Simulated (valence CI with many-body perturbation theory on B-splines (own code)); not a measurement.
Ac57+: input, log and results

Computed by relativistic CI+MBPT: four valence electrons over a frozen Dirac-Fock core [Ar] 3d10, radial functions for each j: 11 s, 11 p, 9 d, 7 f, 5 g, 2 h, 1 i, with the one-electron correlation potential Σ1 (screened to all orders), the two-electron term Σ2, the three-electron term Σ3, Breit, model QED; selected single and double excitations, second order for the rest (own B-spline code, finite nucleus).

Command, and the settings that its task file holds:

```sh
python run_cv.py task.json out
```

```
atom Ac  Z=89  mass_number=227  rms_radius_fm=5.6697
core [Ar] 3d10
valence 4s2 4p2
avg = 1
basis = L
breit = 1
cap = 40000
capref = 1200
cscale = 1
de = 0.0
dress = 0
eps = 2e-08
h = 0.27
hh = 1
l2 = 3
lcore = 6
maxit = 60
n2 = 5
natural = 1
nlev = 60
nno = [7, 7, 6, 5, 4, 2, 1]
nroot = 26
nsp = [4, 4, 3, 2, 1, 0, 0]
pt2 = 1
qed = 1
rpa = 1
s1 = 1
s2 = 1
s3 = 1
screen = 1
tol = 2e-05
```

It took 3.9 min on 1 thread of Arm Neoverse V1 (shared host).

Log. The first blocks belong to the next ion, which gives the ionisation energy. Fields: 2J, parity (1 odd), roots, reference size, generating configurations, candidates as configurations/state functions, variational space P, stored matrix elements, Davidson steps; e2 is the range of second-order energies in hartree. The first line gives the box (bohr), its intervals, the orbitals and the steps of their self-consistent field. Window is the range of levels sought, series limit the energy at which the first omitted orbital would enter, core excitation an estimate of the first excitation out of the core, left out the lowest levels not solved, and shifts from estimates the range by which levels moved from their first estimate, all in cm⁻¹.

```
rmax 2.6 intervals 56 orbitals 81 references ['4s2 4p2', '4s 4p3', '4s2 4p 4d', '4s2 4p 4f', '4s 4p2 4d'] scf 3 t 1.8
2J=1 par=1 roots 2 ref 23 generators 3 cand 4046/5980 P 1705/2531 nnz 1.2e+06 it 5
2J=1 par=1 roots 2 ref 23 generators 9 cand 4802/7449 P 2259/3395 nnz 2e+06 it 5
   second order: generators 11 cand 4248/6585 e2 -0.00001 -0.00000
reference levels 694, estimated 240, window 7460930 1/cm; series limit 20037358, core excitation 20629371
2J=0 par=0 roots 8 ref 34 generators 18 cand 28132/53908 P 5137/7999 nnz 4.3e+06 it 5
2J=0 par=0 roots 8 ref 34 generators 27 cand 27380/55995 P 9759/16408 nnz 1.5e+07 it 5
   second order: generators 34 cand 22758/47586 e2 -0.00005 -0.00000
2J=2 par=0 roots 10 ref 70 generators 13 cand 26122/124172 P 2465/8000 nnz 6e+06 it 9
2J=2 par=0 roots 10 ref 70 generators 28 cand 33019/170098 P 9250/36281 nnz 8.8e+07 it 9
   second order: generators 34 cand 27647/147425 e2 -0.00012 -0.00002
2J=4 par=0 roots 16 ref 106 generators 24 cand 33840/224838 P 2433/7999 nnz 5.9e+06 it 7
2J=4 par=0 roots 16 ref 106 generators 40 cand 36630/262324 P 9276/40000 nnz 9.6e+07 it 8
   second order: generators 53 cand 35317/273647 e2 -0.00071 -0.00009
2J=4 par=1 roots 10 ref 57 generators 17 cand 25198/141348 P 2327/7994 nnz 6.1e+06 it 6
2J=4 par=1 roots 10 ref 57 generators 31 cand 33747/233763 P 9465/39997 nnz 1e+08 it 8
   second order: generators 49 cand 35027/264707 e2 -0.00018 -0.00003
2J=2 par=1 roots 8 ref 44 generators 18 cand 26159/116204 P 2886/7999 nnz 5.8e+06 it 5
2J=2 par=1 roots 8 ref 44 generators 28 cand 29899/147756 P 8838/29718 nnz 5.9e+07 it 6
   second order: generators 44 cand 28248/148801 e2 -0.00013 -0.00002
2J=6 par=1 roots 7 ref 53 generators 14 cand 29749/195131 P 2510/7994 nnz 5.5e+06 it 5
2J=6 par=1 roots 7 ref 53 generators 33 cand 33885/270058 P 9167/39996 nnz 9.4e+07 it 6
   second order: generators 50 cand 39641/355653 e2 -0.00026 -0.00009
2J=0 par=1 roots 3 ref 16 generators 8 cand 18748/33519 P 4667/7456 nnz 4.5e+06 it 4
2J=0 par=1 roots 3 ref 16 generators 17 cand 18642/36573 P 6442/10371 nnz 7.7e+06 it 4
   second order: generators 25 cand 25884/53037 e2 -0.00005 -0.00002
2J=6 par=0 roots 11 ref 96 generators 15 cand 31256/224432 P 2068/7990 nnz 6.3e+06 it 10
2J=6 par=0 roots 11 ref 96 generators 27 cand 34173/269813 P 7909/39990 nnz 9.9e+07 it 10
   second order: generators 43 cand 39377/345726 e2 -0.00063 -0.00018
2J=8 par=0 roots 6 ref 82 generators 10 cand 25900/176026 P 2366/7994 nnz 5.9e+06 it 5
2J=8 par=0 roots 6 ref 82 generators 23 cand 32931/267069 P 8129/39993 nnz 1e+08 it 9
   second order: generators 36 cand 32793/298403 e2 -0.00031 -0.00009
2J=8 par=1 roots 3 ref 37 generators 7 cand 24638/168202 P 2019/7999 nnz 6.2e+06 it 5
2J=8 par=1 roots 3 ref 37 generators 15 cand 28883/203044 P 6540/30624 nnz 7.1e+07 it 6
   second order: generators 30 cand 34311/307557 e2 -0.00020 -0.00008
2J=10 par=0 roots 2 ref 47 generators 6 cand 19504/139761 P 2133/7987 nnz 7.5e+06 it 4
2J=10 par=0 roots 2 ref 47 generators 9 cand 21057/158840 P 5007/23912 nnz 5.5e+07 it 5
   second order: generators 20 cand 30444/245937 e2 -0.00011 -0.00009
left out: unestimated 10787687, estimated 8187072, shifts from estimates -10 to 105
operators 2.9
```

The Davidson iterations converged.

The last digits are not significant, and no measured levels were compared; by estimate large intervals hold to a few tenths of a per cent, small ones and those within an open d or f shell to about a per cent.

```yaml
Valence_energy: -587.2812 hartree
Ionisation_energy: "3813.2 eV (NIST: 3811 ± 6 eV (theoretical))"
Reference_configurations_for_the_orbitals: 4s2 4p2, 4s 4p3, 4s2 4p 4d, 4s2 4p 4f, 4s 4p2 4d
Radial_orbitals: 81
Box_radius: 2.575 bohr
Largest_variational_space: 40000
Lowest_levels: (4s^2 4p1/2^2) J=0 0.00, (4s^2 4p1/2 4p3/2) J=1 254.21, (4s^2 4p1/2 4p3/2) J=2 259.72, (4s 4p1/2^2 4p3/2) J=2 391.87, (4s 4p1/2^2 4p3/2) J=1 410.77, (4s^2 4p1/2 4d3/2) J=2 461.12, (4s^2 4p1/2 4d3/2) J=1 485.95, (4s^2 4p3/2^2) J=2 518.22, (4s^2 4p1/2 4d5/2) J=2 527.44, (4s^2 4p1/2 4d5/2) J=3 528.68, (4s^2 4p3/2^2) J=0 530.17, (4s 4p1/2^2 4d3/2) J=1 600.37, (4s 4p1/2^2 4d3/2) J=2 605.47, (4s 4p1/2 4p3/2^2) J=2 [a] 640.65 eV
```

Levels are named by their leading jj configuration (3d3/2^4 stands for four electrons in 3d with j = 3/2), which in mixed levels can hold well under half, so a name can repeat and another be missing. Letters in brackets count levels of one name in rising energy.
